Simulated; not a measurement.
Reactions of AlClH3In, SMILES `[AlH2][InH][Cl]`.

Isolated molecules relaxed with PBE0-D4/def2-TZVP; ΔE leaves out vibrations. CCSD(T)/CBS adds triple-zeta CCSD(T) − MP2 to the extrapolated MP2 energy (def2 sets, frozen cores). This one scheme is used for every species. Double bonds are as drawn, so ΔE can hold a change between cis and trans. DFT in def2-TZVPP. B3LYP here is the variant with VWN-RPA as its local correlation; programs differ in this. def2 core potentials past Kr. For Ge, In, Sn outer-core shells are correlated without core-valence functions, which leaves a few kJ/mol of doubt a bond. Scalar relativity is left out up to krypton. One conformer a species, not always the lowest.

| reaction | B2PLYP (kJ/mol) | MP2/CBS(def2) (kJ/mol) | B3LYP-D4 (kJ/mol) | CCSD(T)/CBS(def2) (kJ/mol) |
| --- | --- | --- | --- | --- |
| `[AlH2][InH][Cl]` + `[CH3][SnH2][SiH3]` → `[CH3][SnH2][SiH2][InH][Cl]` + `[AlH3]` | 8 | -5 | 3 | 0 |
| `[AlH2][InH][Cl]` + `OC[NH][GeH3]` → `[Cl][InH][GeH3]` + `OC[NH][AlH2]` | -110 | -112 | -110 | -108 |
| `[AlH2][InH][Cl]` + `C[Si](O)(F)F` → `C[Si](F)(F)[O][AlH2]` + `[Cl][InH2]` | -116 | -114 | -115 | -113 |
| `[AlH2][InH][Cl]` + `CCNC` → `CC[N](C)[InH][Cl]` + `[AlH3]` | 44 | 26 | 45 | 34 |
| `[AlH2][InH][Cl]` + `O[SiH2]N[SiH3]` → `O[SiH2]N[SiH2][AlH2]` + `[Cl][InH2]` | 64 | 69 | 61 | 62 |
| `[AlH2][InH][Cl]` + `O/C=N/CF` → `O/C=N/[CH2][AlH2]` + `[F][InH][Cl]` | -52 | -67 | -47 | -57 |
| `[AlH2][InH][Cl]` + `O[SiH](O)O` → `O[SiH](O)[O][AlH2]` + `[Cl][InH2]` | -114 | -112 | -112 | -110 |
| `[AlH2][InH][Cl]` + `CC(C)CN` → `[NH2][InH][Cl]` + `CC(C)[CH2][AlH2]` | -23 | -37 | -18 | -28 |
| `[AlH2][InH][Cl]` + `CNC` → `C[N](C)[AlH2]` + `[Cl][InH2]` | -46 | -48 | -46 | -44 |
| `[AlH2][InH][Cl]` + `F/C=C\S` → `F/C=C/[S][AlH2]` + `[Cl][InH2]` | -47 | -60 | -43 | -52 |

Largest T1 diagnostic: 0.015, for `[F][InH][Cl]`.

Wall times of runs on species here (4 to 16 atoms): PBE0-D4/def2-TZVPP single point (26 runs), 0.35 to 12 s each on 2 to 4 threads, plus one NVIDIA H100 GPU for 2 of the runs; PBE0-D4/def2-TZVP vibrational analysis (18 runs), 5.5 s to 8.3 min each on 2 to 4 threads, plus one NVIDIA H100 GPU for one of the runs. They ran on various AMD EPYC, Arm Neoverse and Intel Xeon processors (where recorded). Some hosts and some GPUs were shared with other jobs. The program was a development build.
